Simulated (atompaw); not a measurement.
u(r) = r·R(r): atom against pseudo-atom (Ac)

Columns: radius, all-electron u(r) and pseudo u(r) of the 6d shell (level -1.97 eV) of actinium in the configuration [Xe] 4f14 5d10 6s2 6p6 6d2 7s1 7p0; LDA (PW92), scalar-relativistic, PAW (atompaw) scheme, atompaw 4.2.0.5.

| r (bohr) | all-electron | pseudo |
| --- | --- | --- |
| 0.115 | -0.0885 | 0.0001 |
| 0.231 | 0.1215 | 0.0008 |
| 0.346 | 0.1184 | 0.0026 |
| 0.462 | -0.0314 | 0.0061 |
| 0.577 | -0.1681 | 0.0118 |
| 0.692 | -0.2355 | 0.0203 |
| 0.808 | -0.2343 | 0.0321 |
| 0.923 | -0.1842 | 0.0474 |
| 1.038 | -0.1060 | 0.0668 |
| 1.154 | -0.0148 | 0.0905 |
| 1.269 | 0.0773 | 0.1185 |
| 1.385 | 0.1653 | 0.1510 |
| 1.500 | 0.2442 | 0.1875 |
| 1.615 | 0.3132 | 0.2276 |
| 1.731 | 0.3723 | 0.2709 |
| 1.846 | 0.4209 | 0.3158 |
| 1.962 | 0.4606 | 0.3616 |
| 2.077 | 0.4916 | 0.4058 |
| 2.192 | 0.5154 | 0.4471 |
| 2.308 | 0.5329 | 0.4837 |
| 2.423 | 0.5448 | 0.5134 |
| 2.538 | 0.5521 | 0.5351 |
| 2.654 | 0.5555 | 0.5484 |
| 2.769 | 0.5556 | 0.5537 |
| 2.885 | 0.5529 | 0.5528 |
| 3.000 | 0.5481 | 0.5481 |

Problem. How many radial nodes do the two functions have?

Solution. The all-electron 6d function has n − l − 1 = 3; the pseudo-wave has 0, since the states of the same l below it are removed with the core.

Problem. Is the pseudo-wave norm-conserving?

Solution. No, it belongs to a PAW set: the norm inside the radius is not constrained, and the difference is carried by the augmentation charge.

The atompaw run behind this needed 19 s (wall time) on one thread (processor not recorded).
